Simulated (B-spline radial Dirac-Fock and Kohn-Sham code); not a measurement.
**Core and valence levels of Mt⁹⁰⁺**

System: the Mt⁹⁰⁺ ion in the configuration [Ar] 3d1 (predicted ground configuration); nuclear rms radius 6.0196 fm (A = 277).

These are calculated numbers from an atomic code on a B-spline grid; the model is ΔSCF Dirac-Fock with Breit, self-energy and vacuum polarisation, finite nucleus, configuration average. The model has no electron correlation. Energies are counted from the vacuum level.

All terms are in eV, carry their sign (relaxation lowers the binding energy) and add up to the binding energy; ⟨r⟩ is the mean radius of the orbital in the initial state.

```
subshell  −ε (Koopmans)  relaxation    Gaunt  retardation      QED  binding energy  ⟨r⟩ (bohr)
       K       187619.2      -53.24  -982.36        94.96  -478.30        186200.3       0.010
      L1        44619.7      -12.36  -131.52        10.89   -91.00               ?       0.042
      L2        43644.5      -17.43  -210.67        12.45   -17.58         43411.3       0.033
      L3        34213.4      -10.60  -112.92        29.17   -14.28         34104.8       0.046
      M1        17292.7       -1.62   -33.53         3.64   -22.96         17238.2       0.107
      M2        16886.6       -2.22   -51.95         3.50    -5.41         16830.5       0.099
      M3        14354.3       -1.31   -29.17         8.71    -5.07         14327.4       0.118
    M4,5        13635.2       -1.69   -16.24         3.39     0.05         13620.7       0.106
```

Task: Which binding energy belongs in the row of L1?

Result: 44395.7 eV, the sum of the terms in that row (to rounding).

For the deepest level, K (1s), the Breit terms make up -0.477 % of the binding energy, QED -0.257 % and orbital relaxation -0.029 %.

Going to the tabulated ground configuration of the next ion removes an electron from M4,5 (3d), computed at 13620.7 eV. NIST lists 13900 ± 300 eV as the ionisation energy of this species (theoretical), +279.29 eV from the computed value, within the stated uncertainty.
